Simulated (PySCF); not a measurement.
Compound: C7H10Cl (doublet state).
Cartesian coordinates in Å at the GFN2-xTB level; atoms count from 1:
```xyz
18
C7H10Cl angstrom
C     -1.0796   -1.2524   -1.1192
C     -0.8656   -0.2445   -0.0535
C     -1.6879    1.0280   -0.2918
C     -1.1396   -0.8166    1.3429
C      0.5596    0.0757   -0.1706
C      1.7332    0.2602   -0.3575
C      3.1331    0.5626   -0.4861
Cl     3.6288    1.7979    0.7395
H     -1.2518   -0.9364   -2.1298
H     -0.8522   -2.2846   -0.9356
H     -1.4347    1.7839    0.4479
H     -2.7486    0.8003   -0.2153
H     -1.4859    1.4309   -1.2814
H     -0.5503   -1.7156    1.5082
H     -0.8797   -0.0870    2.1064
H     -2.1941   -1.0661    1.4375
H      3.7480   -0.3197   -0.3021
H      3.3587    0.9897   -1.4644
```

The hyperfine couplings belong to this conformer and change with its torsions.

As a line formula: `[CH2]C(C)(C)C#CCCl` [radical].

Theory: UKS B3LYP, pcH-1 on C Cl H, non-relativistic, mean-field spin-orbit, GIAO in PySCF 2.14.0. One conformer (not necessarily the lowest) at the GFN2-xTB geometry, without solvent, vibrations or thermal averaging. A GFN2-xTB geometry isn't a minimum of the functional, and hyperfine couplings can be far from their values at a DFT geometry.

**Question.** Count the α and β electrons and give S(S+1).

**Answer.** 69 electrons with 2S = 1: 35 α and 34 β; S(S+1) = 0.75.

Mulliken spin populations, one withheld:

```tsv
atom	bound to	population
C1	C2, H9, H10	+1.0564
C2	C1, C3, C4, C5	?
C3	C2, H11, H12, H13	+0.0075
C4	C2, H14, H15, H16	+0.0075
C5	C2, C6	-0.0150
C6	C5, C7	+0.0853
C7	C6, Cl8, H17, H18	-0.0056
Cl8	C7	+0.0099
H9	C1	-0.0443
H10	C1	-0.0443
H11	C3	+0.0014
H12	C3	+0.0023
H13	C3	-0.0011
H14	C4	-0.0011
H15	C4	+0.0014
H16	C4	+0.0023
H17	C7	+0.0010
H18	C7	+0.0011
```

**Question.** Complete the table.

**Answer.** 1 − (1.0647) gives -0.065, since all populations sum to 2S.

**Question.** How is the spin shared among the elements?

**Answer.** Carbon +1.07, chlorine +0.01, hydrogen -0.08. The positive populations sum to 1.18, the negative ones to -0.18.

**Question.** With ⟨S²⟩ = 0.7544, find the sum of squared α–β overlaps and estimate the admixture of higher spin.

**Answer.** Σ|⟨iα|jβ⟩|² over occupied orbitals = Nβ − [⟨S²⟩ − S(S+1)] = 34 − 0.0044 = 33.9956. If the quartet state (S + 1) were the only admixture, its weight would be 0.0044/(2S + 2) = 0.15 %.

**Question.** What Fermi-contact NMR shifts do the couplings of C2, C3/C4, C6, C7, H9/H10, H17/H18 imply at 298 K (Curie law, g = gₑ)?

**Answer.** δ = a_FC·h·gₑ μB S(S+1)/(3 g_N μN kT), with k/h = 20836.6 MHz/K:

```json
{"nuclei": "C2", "isotope": "13C", "a_FC (MHz)": "-24.00", "g_N": "1.4048", "contact shift (ppm)": "-2528"}
{"nuclei": "C3/C4", "isotope": "13C", "a_FC (MHz)": "15.30", "g_N": "1.4048", "contact shift (ppm)": "+1613"}
{"nuclei": "C6", "isotope": "13C", "a_FC (MHz)": "10.16", "g_N": "1.4048", "contact shift (ppm)": "+1071"}
{"nuclei": "C7", "isotope": "13C", "a_FC (MHz)": "-2.89", "g_N": "1.4048", "contact shift (ppm)": "-305"}
{"nuclei": "H9/H10", "isotope": "1H", "a_FC (MHz)": "-59.96", "g_N": "5.5857", "contact shift (ppm)": "-1589"}
{"nuclei": "H17/H18", "isotope": "1H", "a_FC (MHz)": "2.28", "g_N": "5.5857", "contact shift (ppm)": "+60"}
```

The sign follows the spin density at the nucleus: positive density means a positive shift. Entries for several nuclei are means.

Class means assume fast exchange of nuclei equivalent by connectivity; if that motion is slow, each nucleus keeps its own coupling.

Timing: the PySCF run behind this (18 atoms in its input) took 1.7 min (wall time) on one thread of Intel Xeon Platinum 8488C, with a peak memory of 0.99 GiB. The host was shared with other jobs.
